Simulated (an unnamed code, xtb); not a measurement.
Molecule: NH3···H (charge 0, doublet), ammonia with a separate hydrogen atom, not the tetrahedral NH4 radical. SMILES: N.[H]

Atoms: N1, H2, H3, H4, H5. Bonds: N1-H2, N1-H3, N1-H4. The optimisations start from a C3v structure with the unbonded H5 on the threefold axis, on the side of the three hydrogens, opposite the lone pair.

Optimised bond lengths (Å) and angles (degrees) at several levels: GFN-FF with xtb; PBE/def2-TZVP with the unnamed code; r2SCAN/def2-TZVP with the unnamed code.

```
coordinate  GFN-FF  PBE/def2-TZVP  r2SCAN/def2-TZVP
----------  ------  -------------  ----------------
N1-H2        1.004          1.022             1.013
H2-N1-H3     108.1          106.5             108.0
```
